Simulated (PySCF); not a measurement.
Species: C2H3ClNSi (doublet state).
Atom-mapped SMILES: `[N:1]#[C:2][SiH:3][CH2:4][Cl:5]` (hydrogens: H6 on Si3; H7, H8 on C4)

Geometry (GFN2-xTB, Å), atoms numbered from 1 in this order:
```
atom  x, y, z in Å
N1     3.0710   -0.5474   -0.0376
C2     2.0239   -0.0663   -0.0887
Si3    0.3911    0.7174   -0.3665
C4    -1.0406   -0.4598    0.0709
Cl5   -2.5806    0.3593   -0.3548
H6     0.2482    2.0866    0.0890
H7    -1.0156   -1.4014   -0.4739
H8    -1.0885   -0.6791    1.1372
```

The hyperfine couplings belong to this conformer and change with its torsions.

Method: UKS B3LYP, pcH-1 on C Cl H N Si, non-relativistic, mean-field spin-orbit, GIAO in PySCF. Isolated species at its GFN2-xTB geometry (one conformer only). A GFN2-xTB geometry isn't a minimum of the functional, and hyperfine couplings can be far from their values at a DFT geometry, by a factor of two or more for some ions and for spin on atoms past the first row. The SCF solution wasn't tested for stability.

Principal values of hyperfine tensors in MHz (contact, dipolar and spin–orbit terms together), for some of the nuclei:

```tsv
atom	isotope	A1	A2	A3
H8	1H	49.54	53.54	56.78
H6	1H	18.69	30.20	37.19
H7	1H	5.45	6.59	15.56
C2	13C	-3.15	5.26	16.07
C4	13C	2.33	2.66	11.02
N1	14N	-3.54	-2.20	16.49
Cl5	35Cl	1.93	2.56	3.11
```

Split each tensor into its isotropic and traceless parts, and turn a_iso into mT with g = 2.0027.

a_iso = (A1 + A2 + A3)/3, Ti = Ai − a_iso; 1 mT corresponds to 28.030 MHz. The tensors hold a spin–orbit part: the run splits a_iso into a_FC + a_SO, and T includes its anisotropic share.

```
atom  a_iso (MHz)   a_FC   a_SO  a_iso (mT)      T1     T2     T3
  H8        53.29  53.29   0.00       1.901   -3.75   0.26   3.49
  H6        28.69  28.69   0.01       1.024  -10.01   1.51   8.50
  H7         9.20   9.21  -0.01       0.328   -3.75  -2.61   6.36
  C2         6.06   6.05   0.01       0.216   -9.21  -0.80  10.01
  C4         5.34   5.33   0.01       0.190   -3.01  -2.67   5.68
  N1         3.59   3.63  -0.04       0.128   -7.12  -5.78  12.91
 Cl5         2.53   2.53   0.00       0.090   -0.60   0.02   0.58
```

What spin density at the nucleus of H8 lies behind its contact coupling (g_N = 5.58569)?

a_FC = 800.24 MHz bohr³ × g_N × ρ(0)/(2S). With a_FC = 53.29 MHz and 2S = 1, ρ(0) = 0.01192 bohr⁻³. In magnitude that is 3.7 % of the 1/π = 0.318 of a free hydrogen atom.

Si3 (29Si, g_N = -1.11058) isn't in the table. Its spin density at the nucleus is 0.5338 bohr⁻³. What is its contact coupling?

By the same relation, a_FC = -474.4 MHz. The spin–orbit term adds +1.23 MHz. Its full tensor has the principal values -651.50, -384.53, -383.60 MHz.

Which nucleus of the table has the largest anisotropic coupling, and what is its form?

N1: -7.1, -5.8, 12.9 MHz, rhombic: the two smaller values differ by 10 % of the largest.

What first-order splitting does H8 cause when the field lies along A1, A2 or A3 of its tensor (g taken as isotropic, no quadrupole term)?

2 lines (I = 1/2), spaced by |A_i|/(g × 13.996): 1.77, 1.91, 2.03 mT along the axes of A1, A2 and A3.

Timing: the PySCF run behind this (8 atoms in its input) took 60 s of wall time on one thread of Intel Xeon at 2.5 GHz, with a peak memory of 0.65 GiB. The host was shared with other jobs.
